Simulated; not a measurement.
The numbers below are computed, except where a source is named.
The seaborgium ion Sg4+, configuration [Rn] 5f(5/2: 5, 7/2: 8) 6d(3/2: 3, 5/2: 0) (not the ground configuration). Level of theory: Dirac Kohn-Sham, PBE, spin-unpolarised, spherical densities, finite nucleus; Fermi nuclear charge, rms radius 5.97 fm (estimated from 0.836 A^(1/3) + 0.57 fm) (a radial shooting solver on a logarithmic mesh with Libxc functionals).

X-ray form factor f0, the Fourier transform of the density (f0(0) = 102):

| sin(theta)/lambda (1/angstrom) | f0 (electrons) |
|---|---|
| 0.05 | 101.145 |
| 0.1 | 98.717 |
| 0.15 | 95.076 |
| 0.2 | 90.674 |
| 0.25 | 85.933 |
| 0.3 | 81.171 |
| 0.4 | 72.312 |
| 0.5 | 64.763 |
| 0.6 | 58.491 |
| 0.8 | 48.879 |
| 1 | 41.927 |
| 1.25 | 35.510 |
| 1.5 | 30.507 |
| 2 | 22.695 |

Time and hardware: the run behind this took 0.44 s of wall time on one thread (processor not recorded).
